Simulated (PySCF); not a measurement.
## Computed structure and properties of Lu(CN)3

System: Lu(CN)3 (singlet in the valence; each metal's 4f electrons, 14 of them, lie in its core potential, out of spins and levels); start: template (D3h). Method: PySCF 2.14.0, RKS r2SCAN, Lu lcecp-1-SVP with ECP60, C def2-SVP, N def2-SVP; non-relativistic Hamiltonian with scalar-relativistic core potentials where named; density fitting; no spin-orbit coupling.

Input of the relaxation:

```python
mol = gto.M(atom='''
Lu     0.00000     0.00000    -0.00000
C      2.37973     0.00000    -0.00000
N      3.54976     0.00001    -0.00000
C     -1.18987     2.06090    -0.00000
N     -1.77488     3.07418    -0.00000
C     -1.18986    -2.06091     0.00000
N     -1.77487    -3.07418     0.00000''',
    basis={'Lu': 'lcecp-1-SVP', 'C': 'def2-SVP', 'N': 'def2-SVP'},
    ecp={'Lu': 'lcecp-1-SVP'},
    charge=0, spin=0)
mf = dft.RKS(mol, xc='R2SCAN')
mf.grids.atom_grid = (50, 194)  # f atoms: unpruned, at least (60, 302)
mf = mf.density_fit()  # fitting sets: Lu AutoAux, C def2-universal-JKFIT, N def2-universal-JKFIT
mf.conv_tol = 1e-08; mf.max_cycle = 55
mf.kernel(dm0)  # dm0: converged density of the start geometry
# quasi-Newton relaxation in Cartesian coordinates to a largest gradient under 0.00045 Eh/bohr, steps kept in the point group
```

Run from Python with OMP_NUM_THREADS=2; the lines above give its settings. Where DIIS fails, smearing, a level shift and second-order steps follow.
It took 36 s on 2 threads of Arm Neoverse V1, on a shared host, from the converged density of the start.

Course of the relaxation:

```csv
step,energy above end (eV),largest force component within the symmetry (eV/Å)
0,0.1229,1.027
1,0.0368,0.438
2,0.0077,0.666
3,0.0002,0.138
4,0.0000,0.017
5,0.0000,0.001
```

Relaxed geometry (D3h):

```xyz
7

Lu    0.0000    0.0000    0.0000
C     2.2952    0.0000    0.0000
N     3.4664    0.0000    0.0000
C    -1.1476    1.9877    0.0000
N    -1.7332    3.0020    0.0000
C    -1.1476   -1.9877    0.0000
N    -1.7332   -3.0020    0.0000
```

```
    contact      Å
Lu1–C2 (CN)  2.295
Lu1–C4 (CN)  2.295
Lu1–C6 (CN)  2.295
```

On the finer grid (75, 302):

```yaml
HOMO: -8.73 eV
LUMO: -4.05 eV
Dipole_about_the_centre_of_mass: 0.00 D
Set_of_Mulliken_populations_of_Lu1_outside_the_core_potential: s 2.38, p 6.27, d 0.97, f 0.03
D3_BJ_dispersion_energy_not_in_the_energies: -0.048 eV
```

| atom | Mulliken (e) | Löwdin (e) | spin (e) |
| --- | --- | --- | --- |
| Lu1 | 1.34 | 0.79 | 0.00 |
| C2 | -0.37 | -0.26 | 0.00 |
| N3 | -0.07 | -0.01 | 0.00 |
| C4 | -0.37 | -0.26 | 0.00 |
| N5 | -0.07 | -0.01 | 0.00 |
| C6 | -0.37 | -0.26 | 0.00 |
| N7 | -0.07 | -0.01 | 0.00 |

The 4f levels lie in the core potential and are missing.

No frequency check is given for this geometry.

Taking off one CN (charge -1, singlet; the rest: singlet) in vacuum, both parts rigid, costs 9.18 eV; the small basis without counterpoise inflates it. Most of it is the attraction of opposite charges; other ways to part are cheaper, and one spin state was tried for the rest.

Rigid scan of CN along the line from its metal:

```csv
distance to C2 (Å),energy (eV)
2.00,0.765
2.10,0.298
2.20,0.066
2.30,0.000
2.40,0.052
2.50,0.184
2.70,0.591
3.00,1.337
3.40,2.300
3.90,3.260
```

One start shape was tried, so this needn't be the lowest isomer.

An lcecp potential fixes the number of 4f electrons, so in runs with it no electron can move into or out of that shell.
